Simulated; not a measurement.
The numbers below are computed, except where a source is named.
Dy4+, 62 electrons, occupied as [Xe] 4f8. Level of theory: non-relativistic Kohn-Sham, PBE, spin-polarised, spherical densities, point nucleus; open shells are filled with parallel spins first (spin-orbit coupling, left out, can overturn this in heavy ions); relativity is left out, which matters for an element this heavy (a radial shooting solver on a logarithmic mesh with Libxc functionals).

X-ray form factor f0, the Fourier transform of the density (f0(0) = 62):

sin(theta)/lambda (1/angstrom)  f0 (electrons)
0.05                                    61.417
0.1                                     59.754
0.15                                    57.245
0.2                                     54.198
0.25                                    50.921
0.3                                     47.657
0.4                                     41.717
0.5                                     36.778
0.6                                     32.659
0.8                                     26.101
1                                       21.385
1.25                                    17.633
1.5                                     15.275
2                                       11.697

The run behind this needed 0.29 s of wall time on one thread (processor not recorded).
